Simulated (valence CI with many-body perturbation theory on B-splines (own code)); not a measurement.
The numbers below are computed, except where a source is named.
# Cr⁹⁺: what the settings do

Method: valence CI with perturbative core correlation (CI+MBPT): five valence electrons over a frozen Dirac-Fock core [Ne], a basis of 6 s, 6 p, 5 d, 3 f, 1 g functions for each j, with the one-electron correlation potential Σ1 (screened to all orders), the two-electron term Σ2, the three-electron term Σ3, Breit, model QED; selected single and double excitations, second order for the rest, scaled by the run's own slope (own B-spline code, finite nucleus).

No measured spectrum was set against this ion. As an estimate, levels of excited configurations hold to 0.05 to 0.15 % of their energy, terms of the ground configuration to about 0.5 %. Among the levels kept, up to 1200 cm⁻¹ of a level comes from second order outside the variational space, and about a tenth of that is noise between levels of different J, which matters for small intervals.

The reference run has the lowest level 3s²3p³ ⁴S°_3/2 and an ionisation energy of 241.850 eV. Its largest variational space holds 9999 state functions.

Names give the largest LS component (configuration and term), which can be under half, so a name can repeat, a term be missing and a line seem to break the LS rules; names also repeat where a configuration has a term twice.

Changed runs:
A. correlating orbitals by l 3 3 3 2 1 → 6 3 4 4 0
B. shift of the energy in Σ1 (hartree) 0 → 2.178
C. orbitals per symmetry with explicit Σ2 and valence Breit (the others get mean screening factors) 5 → 2
D. factor on the speed of light 1 → 1.1 (bad on purpose)

Excitation energies of the reference run in cm⁻¹, and shifts in cm⁻¹:

```tsv
Level	Reference	A	B	C	D
3s²3p³ ²D°_3/2	37535	+436	+2.8	-2.7	+398
3s²3p³ ²D°_5/2	39884	+433	+4.4	-1.6	-288
3s²3p³ ²P°_1/2	64496	+487	+6.2	-1.7	-335
3s²3p³ ²P°_3/2	67710	+476	+8.8	-0.1	-1302
3s3p⁴ ⁴P_5/2	233870	+121	-2.7	-17	-1392
3s3p⁴ ⁴P_3/2	239960	+115	+0.3	-14	-2495
3s3p⁴ ⁴P_1/2	242901	+116	+1.4	-15	-2940
3s3p⁴ ²D_3/2	289937	+311	+4.1	-21	-1915
3s3p⁴ ²D_5/2	290917	+314	+5.0	-20	-2200
3s²3p²3d ²P_3/2	333703	+152	+7.1	-37	-1431
3s3p⁴ ²P_1/2	337781	+247	+8.2	-32	-1806
3s3p⁴ ²S_1/2	349437	+475	+12	-20	-3020
Ionisation energy (eV)	241.850	-0.033	+0.038	+0.011	+0.132
```

Cost: 5 timed runs behind this took 46 to 52 s of wall time each (median 52 s), on one thread of Arm Neoverse N1. The hosts were shared with other jobs.
